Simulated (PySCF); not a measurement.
Species: C₅H₉F₃P₂.
Cartesian coordinates in Å at the PBE0-D3(BJ)/def2-SVP level; atoms count from 1:
```xyz
19
C5H9F3P2 angstrom
F      1.3508    2.9329   -0.7688
C      0.2826    2.2294   -0.3743
F     -0.7828    2.6961   -1.0303
F      0.0952    2.5013    0.9259
P      0.5413    0.3929   -0.7369
C      1.9313    0.1225    0.4513
P      2.4215   -1.6560    0.7148
C     -0.8906   -0.2212    0.2084
C     -1.5078   -1.5386   -0.1901
C     -2.2215   -0.2689   -0.5004
H      2.8157    0.6503    0.0591
H      1.7089    0.5623    1.4376
H      1.1259   -2.1539    1.0532
H      2.3104   -2.0774   -0.6482
H     -0.9127    0.0364    1.2736
H     -1.8883   -2.1724    0.6151
H     -1.0492   -2.0879   -1.0174
H     -3.1036   -0.0023    0.0867
H     -2.2581    0.0643   -1.5415
```

Computed with PySCF at PBE0/pcSseg-1, non-relativistic, on one gas-phase PBE0-D3(BJ)/def2-SVP geometry that isn't relaxed in the solvent. The solvent is an IEF-PCM continuum (Bondi radii, 1.10 Å for H, scaled by 1.2). Specific hydrogen bonds and non-electrostatic terms are outside this model.

| medium | total energy (Eh) | HOMO (eV) | LUMO (eV) | dipole (D) |
| --- | --- | --- | --- | --- |
| gas phase | -1177.304936 | -7.453 | 0.088 | 2.119 |
| dimethylsulfoxide (ε = 46.83) | -1177.312280 | -7.303 | 0.325 | 2.628 |

**Question.** What is E(solvent) − E(gas) in dimethylsulfoxide, in kJ/mol?

**Answer.** -1177.312280 − (-1177.304936) = -0.007344 Eh = -19.28 kJ/mol.

**Question.** Scale it by Onsager's factor (ε − 1)/(2ε + 1) to chloroform (ε = 4.711), and compare with the calculation.

**Answer.** The factor goes from 0.484 to 0.356, a ratio of 0.735, which gives -14.18 kJ/mol. The calculation gives -13.78 kJ/mol (total energy -1177.310185 Eh), so the scaled value is 2.9 % too large in size.

**Question.** Scale the changes of the other columns the same way. What are the values in chloroform?

**Answer.** 
```json
{"quantity": "HOMO (eV)", "scaled": "-7.343", "computed": "-7.329", "difference": "-0.014"}
{"quantity": "LUMO (eV)", "scaled": "0.262", "computed": "0.273", "difference": "-0.011"}
{"quantity": "dipole (D)", "scaled": "2.493", "computed": "2.480", "difference": "+0.013"}
```

**Question.** How does each lowering split into the polarisation term (half the interaction with the induced surface charges) and the distortion of the solute's density?

**Answer.** dimethylsulfoxide: -21.61 + 2.33 kJ/mol, the distortion taking back 11 % of the polarisation term; chloroform: -14.91 + 1.13 kJ/mol, the distortion taking back 8 % of the polarisation term.

Cost: 3 timed runs behind this (PBE0/pcSseg-1 NMR shielding; inputs of 19 atoms) took 34 to 36 s of wall time each, on one thread of Intel Xeon 6975P-C. The hosts were shared with other jobs, which can slow a run.
